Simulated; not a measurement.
# Worked example: the barrier

An elementary step of C2H8BNS, singlet (C₂H₈BNS ([CH3][N]([CH3])[BH][SH]) → C₂H₆BN ([CH3][N]1[BH][CH2]1) + H₂S; bonds formed: B1–C5, S2–H6; bonds broken: B1–S2, C5–H6). “Start” is the structure reached by relaxing down from the saddle towards the reactants; PBE0-D4/def2-TZVP structures. The saddle:

| atom | x (Å) | y (Å) | z (Å) |
| --- | --- | --- | --- |
| B1 | 0.2530 | 0.7962 | 0.6495 |
| S2 | 1.6210 | -0.7240 | 1.2483 |
| N3 | -0.8507 | 0.3448 | -0.1321 |
| C4 | -1.4812 | -0.9380 | -0.2556 |
| C5 | 0.2461 | 0.7446 | -0.9804 |
| H6 | 1.5585 | 0.2042 | 0.0638 |
| H7 | 0.3946 | 1.6901 | 1.4213 |
| H8 | 2.3936 | 0.1234 | 1.9434 |
| H9 | -2.0798 | -1.1341 | 0.6362 |
| H10 | -0.7626 | -1.7648 | -0.3702 |
| H11 | -2.1479 | -0.9522 | -1.1222 |
| H12 | 0.7304 | -0.0540 | -1.5522 |
| H13 | 0.1249 | 1.6638 | -1.5498 |

Computed with an electronic-structure code (basis: def2-TZVPP and def2-QZVPP); correlated methods freeze the cores.

Energies in eV:

| quantity | saddle | start |
| --- | --- | --- |
| Hartree–Fock, triple zeta (X = 3) | -15157.52697 | -15161.89194 |
| Hartree–Fock, quadruple zeta (X = 4) | -15158.04374 | -15162.40699 |
| MP2 correlation, X = 3 | -23.87763 | -23.01925 |
| MP2 correlation, X = 4 | -25.48387 | -24.61608 |
| CCSD(T) correlation, X = 3 | -26.27871 | -25.54012 |

Problem. Work out the barrier at the basis limit: extrapolate Hartree–Fock as E(X) = E∞ + A exp(−7.88 √X) and the MP2 correlation as E(X) = E∞ + B X^−2.97 (the exponents that Neese and Valeev fitted for def2-TZVPP and QZVPP), then add CCSD(T) − MP2 in triple zeta.

Solution. Each step is linear, so take the differences first (saddle − start): Hartree–Fock 4.36497 (X = 3) and 4.36325 (X = 4); MP2 correlation -0.85838 and -0.86779; CCSD(T) correlation -0.73859.
Two points give E∞ = E(4) + w [E(4) − E(3)], with w = 1/(exp(7.88 (2 − √3)) − 1) = 0.1377 for Hartree–Fock and w = 1/((4/3)^2.97 − 1) = 0.7407 for the correlation.
Hartree–Fock: 4.36325 + 0.1377 × (-0.00172) = 4.3630 eV.
MP2 correlation: -0.86779 + 0.7407 × (-0.00941) = -0.8748 eV.
CCSD(T) − MP2: -0.73859 − (-0.85838) = 0.1198 eV.
Sum: 4.3630 + (-0.8748) + 0.1198 = 3.6080 eV, or 83.20 kcal/mol. Plain CCSD(T) in triple zeta gives 3.6264 eV, so the larger basis shifts the result by -0.0184 eV.

T1 diagnostic: at most 0.013.

Labels in which every atom is bracketed show which atoms are joined, not bond orders.

For scale, one of the runs: CCSD(T)/def2-TZVPP, 278 basis functions, launched by `dft run in.yaml --threads 8 --pin off --events-out ev --progress --plain --max-ram 19148MiB`. The run took 94 s on 8 CPU threads of a Oxide Virtual Turin-like (shared host), with 7.9 GiB of host memory at its peak.
